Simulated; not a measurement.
Species: the berkelium anion Bk-. Configuration: [Rn] 5f10 7s2. All-electron calculation, scalar-relativistic Kohn-Sham, PBE, spin-unpolarised, spherical densities, finite nucleus; Fermi nuclear charge, rms radius 5.82 fm (estimated from 0.836 A^(1/3) + 0.57 fm); hard spherical wall at 2 bohr. Program: a radial shooting solver on a logarithmic mesh with Libxc functionals.

Local quantities along the radius. ELF = 1/(1 + alpha^2) is the electron localisation function; alpha = (tau - tau_W)/tau_unif compares the Pauli kinetic energy density with that of the uniform gas; r v_xc is r times the local exchange-correlation potential (hartree bohr). tau is taken from the large components.

| r (bohr) | ELF | alpha | r v_xc |
|---|---|---|---|
| 0.0006763 | 1.000 | 0.01690 | -0.1535 |
| 0.0008806 | 1.000 | 0.01897 | -0.1695 |
| 0.001138 | 1.000 | 0.02173 | -0.1894 |
| 0.001481 | 0.999 | 0.02576 | -0.2154 |
| 0.001929 | 0.999 | 0.03170 | -0.2472 |
| 0.002512 | 0.998 | 0.04088 | -0.2845 |
| 0.003244 | 0.997 | 0.05531 | -0.3252 |
| 0.004225 | 0.993 | 0.08104 | -0.3701 |
| 0.005501 | 0.984 | 0.1293 | -0.4149 |
| 0.007163 | 0.951 | 0.2273 | -0.4555 |
| 0.009253 | 0.846 | 0.4260 | -0.4868 |
| 0.01205 | 0.595 | 0.8250 | -0.5098 |
| 0.01569 | 0.366 | 1.317 | -0.5287 |
| 0.02043 | 0.367 | 1.313 | -0.5818 |
| 0.02639 | 0.566 | 0.8754 | -0.7012 |
| 0.03436 | 0.734 | 0.6019 | -0.8254 |
| 0.04474 | 0.698 | 0.6575 | -0.8916 |
| 0.05826 | 0.444 | 1.120 | -0.8930 |
| 0.07526 | 0.368 | 1.310 | -0.9403 |
| 0.09799 | 0.619 | 0.7850 | -1.147 |
| 0.1276 | 0.682 | 0.6826 | -1.247 |
| 0.1662 | 0.378 | 1.284 | -1.165 |
| 0.2164 | 0.429 | 1.154 | -1.282 |
| 0.2795 | 0.702 | 0.6522 | -1.510 |
| 0.3639 | 0.573 | 0.8624 | -1.429 |
| 0.4739 | 0.319 | 1.461 | -1.237 |
| 0.617 | 0.533 | 0.9361 | -1.370 |
| 0.797 | 0.535 | 0.9327 | -1.415 |
| 1.038 | 0.512 | 0.9762 | -1.427 |
| 1.351 | 0.485 | 1.031 | -1.438 |
| 1.76 | 0.592 | 0.8301 | -0.7962 |

On this mesh the ELF has minima near r = 0.018, 0.066, 0.19, 0.47, 1.2 bohr, which separate the shells, and maxima near 0.039 (0.74), 0.11 (0.70), 0.28 (0.70), 0.70 (0.56).

Self-consistent cycle (total energy in hartree, residual of the potential): 1: -32015.84372, 1e+01; 2: -32018.81593, 7e+00; 3: -32018.33534, 1e+00; 4: -32017.97717, 7e-02; 5: -32017.99880, 3e-02; 6: -32017.99922, 6e-04; 7: -32017.99935, 4e-04; 8: -32017.99935, 6e-05; 9: -32017.99935, 3e-06; 10: -32017.99935, 5e-07; 11: -32017.99935, 5e-07; 12: -32017.99935, 2e-08.

Time and hardware: the run behind this took 0.2 s of wall time on one thread of Arm Neoverse N1. The host was shared with other jobs, which can slow a run.
